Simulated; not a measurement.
Steps of a relaxation of CH$_{5}$AlOSe, SMILES `[AlH2][O]C[SeH]` with RKS PBE-D4/def2-SVP.

```sh
$ dft run in.yaml --threads 4 --pin off --events-out ev --progress --plain --max-ram 10444MiB
```

```yaml
crystal:
  periodic: [false, false, false]
  atoms:
    - {symbol: Al, position_ang: [0.004900, 1.288900, -1.144900]}
    - {symbol: O, position_ang: [-0.676400, -0.331700, -0.610800]}
    - {symbol: C, position_ang: [0.215500, -0.977800, 0.219000]}
    - {symbol: Se, position_ang: [0.097800, -0.387700, 2.079800]}
    - {symbol: H, position_ang: [0.833600, 1.450200, -2.504100]}
    - {symbol: H, position_ang: [-0.353100, 2.645900, -0.278600]}
    - {symbol: H, position_ang: [0.063200, -2.065700, 0.204300]}
    - {symbol: H, position_ang: [1.344200, -0.835100, -0.099700]}
    - {symbol: H, position_ang: [-1.441100, -0.833200, 2.118000]}
basis:
  gaussian: {orbitals: def2-SVP}
hamiltonian: {xc: pbe, dispersion: d4}
relax: {f_tol: 0.03, max_steps: 200}
```

Positions (Å) and forces (eV/Å) along the path, 15 of 16 steps:

```xyz
9
step=1 energy=-75082.3079 eV
Al    0.005    1.289   -1.145   -0.957   -0.148    0.693
O    -0.676   -0.332   -0.611    0.569    1.367   -0.845
C     0.215   -0.978    0.219    1.507    0.014   -1.005
Se    0.098   -0.388    2.080   -1.624   -0.359    0.740
H     0.834    1.450   -2.504    0.023   -0.289    0.072
H    -0.353    2.646   -0.279    0.099   -0.582   -0.313
H     0.063   -2.066    0.204   -0.169   -0.395   -0.018
H     1.344   -0.835   -0.100   -1.171   -0.177    0.616
H    -1.441   -0.833    2.118    1.722    0.570    0.059
9
step=2 energy=-75082.6214 eV
Al   -0.048    1.351   -1.129   -0.274   -0.759    0.111
O    -0.618   -0.314   -0.709    0.632    0.856    0.005
C     0.216   -0.988    0.174    0.653   -0.166   -0.547
Se    0.090   -0.397    2.067    0.042    0.101    0.273
H     0.872    1.377   -2.443   -0.060    0.069    0.104
H    -0.440    2.627   -0.257   -0.080   -0.036   -0.092
H     0.022   -2.079    0.149   -0.152   -0.044    0.023
H     1.342   -0.876   -0.032   -0.722   -0.047    0.105
H    -1.348   -0.747    2.162   -0.039    0.028    0.018
9
step=3 energy=-75082.7014 eV
Al   -0.042    1.365   -1.114   -0.193   -0.414   -0.052
O    -0.558   -0.294   -0.723    0.589    0.378    0.201
C     0.235   -1.015    0.162   -0.206   -0.320   -0.227
Se    0.121   -0.393    2.068    0.350    0.082    0.049
H     0.897    1.424   -2.406    0.021    0.086    0.049
H    -0.544    2.633   -0.301   -0.092    0.018   -0.017
H    -0.048   -2.094    0.154   -0.030    0.170    0.022
H     1.341   -0.967   -0.030   -0.160    0.013   -0.032
H    -1.314   -0.704    2.173   -0.281   -0.014    0.005
9
step=4 energy=-75082.7953 eV
Al   -0.053    1.380   -1.099   -0.071   -0.266    0.037
O    -0.471   -0.296   -0.733    0.319    0.131    0.230
C     0.239   -1.083    0.157   -0.096   -0.061   -0.284
Se    0.205   -0.411    2.056    0.178    0.013   -0.060
H     0.967    1.535   -2.319    0.014    0.063    0.032
H    -0.737    2.599   -0.342   -0.097   -0.011   -0.034
H    -0.133   -2.133    0.158   -0.069    0.176    0.042
H     1.338   -1.116   -0.050   -0.037   -0.066    0.027
H    -1.266   -0.522    2.154   -0.141    0.021    0.010
9
step=5 energy=-75082.8547 eV
Al   -0.033    1.399   -1.064   -0.211    0.068   -0.028
O    -0.385   -0.284   -0.735    0.252   -0.204    0.218
C     0.251   -1.135    0.147   -0.174    0.074   -0.203
Se    0.271   -0.428    2.035   -0.078    0.038    0.010
H     1.013    1.632   -2.254    0.025    0.064    0.118
H    -0.920    2.564   -0.398    0.092   -0.170   -0.082
H    -0.233   -2.140    0.175    0.043    0.215   -0.035
H     1.344   -1.263   -0.064   -0.146   -0.087    0.050
H    -1.220   -0.391    2.141    0.196    0.002   -0.048
9
step=6 energy=-75082.8888 eV
Al   -0.091    1.390   -1.090    0.297    0.200    0.147
O    -0.343   -0.304   -0.763    0.131   -0.247    0.167
C     0.245   -1.165    0.140   -0.207   -0.047   -0.131
Se    0.351   -0.394    2.009   -0.183   -0.004   -0.181
H     1.108    1.738   -2.121   -0.241   -0.035    0.142
H    -1.045    2.504   -0.429    0.006   -0.197   -0.165
H    -0.320   -2.131    0.209    0.171    0.330   -0.003
H     1.320   -1.386   -0.075   -0.130   -0.026   -0.029
H    -1.136   -0.298    2.102    0.157    0.027    0.054
9
step=7 energy=-75082.9459 eV
Al   -0.074    1.394   -1.045    0.128    0.082    0.111
O    -0.310   -0.316   -0.791    0.007   -0.143    0.082
C     0.232   -1.185    0.121   -0.092   -0.021   -0.113
Se    0.422   -0.382    1.968   -0.054    0.103   -0.166
H     1.171    1.819   -1.967   -0.088   -0.006    0.090
H    -1.192    2.415   -0.530    0.016   -0.090   -0.060
H    -0.390   -2.102    0.236    0.033    0.087   -0.009
H     1.279   -1.492   -0.117   -0.025   -0.007    0.041
H    -1.050   -0.196    2.108    0.076   -0.005    0.024
9
step=8 energy=-75083.0015 eV
Al   -0.061    1.380   -0.989   -0.047    0.073    0.239
O    -0.297   -0.347   -0.831   -0.154   -0.199   -0.247
C     0.209   -1.214    0.091    0.180    0.188   -0.081
Se    0.490   -0.279    1.869   -0.061    0.037   -0.039
H     1.232    1.881   -1.792   -0.033   -0.003    0.082
H    -1.298    2.324   -0.586    0.130   -0.099   -0.068
H    -0.454   -2.088    0.262   -0.023    0.006    0.077
H     1.240   -1.577   -0.144   -0.068   -0.029    0.039
H    -0.973   -0.126    2.103    0.077    0.025   -0.001
9
step=9 energy=-75083.0802 eV
Al   -0.064    1.349   -0.922    0.013    0.115    0.269
O    -0.306   -0.395   -0.895   -0.193   -0.235   -0.347
C     0.196   -1.229    0.051    0.089    0.111    0.007
Se    0.540   -0.187    1.772    0.016    0.134   -0.051
H     1.272    1.918   -1.604   -0.050   -0.045    0.096
H    -1.361    2.252   -0.629    0.123   -0.093   -0.023
H    -0.488   -2.067    0.307    0.003    0.012    0.036
H     1.210   -1.640   -0.181   -0.043    0.002    0.050
H    -0.909   -0.047    2.085    0.042   -0.001   -0.035
9
step=10 energy=-75083.1768 eV
Al   -0.068    1.315   -0.842    0.034    0.023    0.257
O    -0.323   -0.447   -0.965   -0.123   -0.209   -0.222
C     0.179   -1.241    0.012    0.058    0.072   -0.125
Se    0.591   -0.072    1.659   -0.142    0.149   -0.052
H     1.307    1.929   -1.413   -0.112   -0.080    0.082
H    -1.414    2.183   -0.651    0.175   -0.101    0.009
H    -0.517   -2.046    0.351    0.069    0.111    0.019
H     1.182   -1.688   -0.207   -0.059    0.022    0.039
H    -0.848    0.021    2.040    0.100    0.012   -0.008
9
step=12 energy=-75083.2379 eV
Al   -0.081    1.241   -0.754    0.187    0.094    0.158
O    -0.345   -0.519   -1.091   -0.086   -0.167   -0.017
C     0.171   -1.252   -0.102   -0.122    0.328    0.297
Se    0.559    0.101    1.587   -0.098   -0.108   -0.215
H     1.319    1.800   -1.287   -0.011    0.032   -0.032
H    -1.390    2.130   -0.554   -0.048   -0.037   -0.036
H    -0.495   -2.018    0.350   -0.064   -0.048   -0.004
H     1.202   -1.644   -0.237    0.155   -0.030   -0.043
H    -0.853    0.114    2.070    0.087   -0.064   -0.108
9
step=13 energy=-75083.2479 eV
Al   -0.061    1.258   -0.752    0.002   -0.038    0.016
O    -0.348   -0.506   -1.067   -0.120    0.079   -0.114
C     0.161   -1.224   -0.058    0.261   -0.137    0.084
Se    0.584    0.071    1.558   -0.243    0.060    0.117
H     1.323    1.830   -1.312   -0.007    0.032   -0.002
H    -1.397    2.107   -0.547    0.014    0.035   -0.008
H    -0.516   -1.991    0.383    0.020   -0.014   -0.021
H     1.187   -1.639   -0.203   -0.035   -0.116   -0.118
H    -0.845    0.048    1.982    0.108    0.099    0.046
9
step=14 energy=-75083.2578 eV
Al   -0.062    1.250   -0.745    0.011   -0.015   -0.008
O    -0.362   -0.513   -1.062    0.004    0.015    0.030
C     0.171   -1.234   -0.062   -0.033   -0.010   -0.022
Se    0.566    0.071    1.571    0.020    0.007   -0.021
H     1.319    1.828   -1.307   -0.001    0.005   -0.001
H    -1.388    2.117   -0.544   -0.001    0.010   -0.001
H    -0.493   -2.014    0.373    0.009   -0.009    0.004
H     1.195   -1.647   -0.234    0.016    0.003    0.008
H    -0.858    0.095    1.992   -0.025   -0.006    0.011
9
step=15 energy=-75083.2579 eV
Al   -0.062    1.251   -0.749   -0.036    0.033    0.043
O    -0.381   -0.509   -1.048   -0.015   -0.081   -0.036
C     0.170   -1.233   -0.062   -0.007    0.016    0.043
Se    0.558    0.076    1.570    0.024   -0.017    0.018
H     1.325    1.813   -1.311    0.017    0.006   -0.010
H    -1.379    2.133   -0.548    0.017    0.000   -0.016
H    -0.477   -2.028    0.376   -0.001    0.025   -0.025
H     1.199   -1.629   -0.240    0.010    0.010   -0.017
H    -0.866    0.081    1.995   -0.009    0.008   -0.001
9
step=16 energy=-75083.2583 eV
Al   -0.063    1.251   -0.745   -0.009    0.014    0.005
O    -0.380   -0.511   -1.050   -0.014   -0.027   -0.007
C     0.170   -1.234   -0.062    0.004    0.009    0.016
Se    0.561    0.072    1.573    0.006   -0.005   -0.003
H     1.322    1.814   -1.310    0.012   -0.001    0.000
H    -1.379    2.137   -0.555    0.004   -0.006    0.001
H    -0.478   -2.029    0.374   -0.002    0.010   -0.007
H     1.200   -1.629   -0.240    0.006    0.005   -0.007
H    -0.864    0.084    1.996   -0.007    0.001    0.002
```

Run time 19 s (4 threads of an Intel Xeon Platinum 8259CL on a shared host); peak host memory 0.18 GiB.
